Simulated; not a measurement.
The numbers below are computed, except where a source is named.
Orbital eigenvalues (eV) of neutral neptunium, [Rn] 5f4 6d1 7s2, at several levels of relativity; Dirac values are averaged over j with weights 2j + 1. Spin-unpolarised spherical Kohn-Sham, PBE, point nucleus unless stated (finite: rms radius 5.7436 fm), a radial shooting solver on a logarithmic mesh with Libxc functionals. A level marked "c x" has the speed of light scaled by that factor and shares open shells by 2j + 1; other Dirac levels either fill j = l - 1/2 first or share by 2j + 1.

| shell | non-rel. | scalar-rel., finite nucleus | Dirac, c x 1.5 | Dirac, c x 5 | change of magnitude, last against first (%) |
|---|---|---|---|---|---|
| 4p | -1014.0 | -1106.5 | -1056.4 | -1017.5 | +0.35 |
| 4d | -770.91 | -761.09 | -766.29 | -770.55 | -0.05 |
| 4f | -433.96 | -396.89 | -417.37 | -432.51 | -0.33 |
| 5s | -250.08 | -325.43 | -277.17 | -252.24 | +0.87 |
| 5p | -199.37 | -217.40 | -207.81 | -200.07 | +0.35 |
| 5d | -110.70 | -104.69 | -108.01 | -110.47 | -0.21 |
| 6s | -36.920 | -49.849 | -41.330 | -37.262 | +0.93 |
| 6p | -22.835 | -24.007 | -23.454 | -22.880 | +0.20 |
| 5f | -11.140 | -4.2885 | -7.9949 | -10.857 | -2.54 |
| 6d | -3.7538 | -2.2703 | -3.0895 | -3.6938 | -1.60 |
| 7s | -3.4669 | -4.2971 | -3.7341 | -3.4868 | +0.57 |
| 7p (empty) | -1.4260 | -1.1404 | -1.3267 | -1.4174 | -0.61 |

Timing: 4 timed runs behind this took 0.21 to 0.32 s of wall time each, on one thread of Arm Neoverse N1. The hosts were shared, so the times are rough.
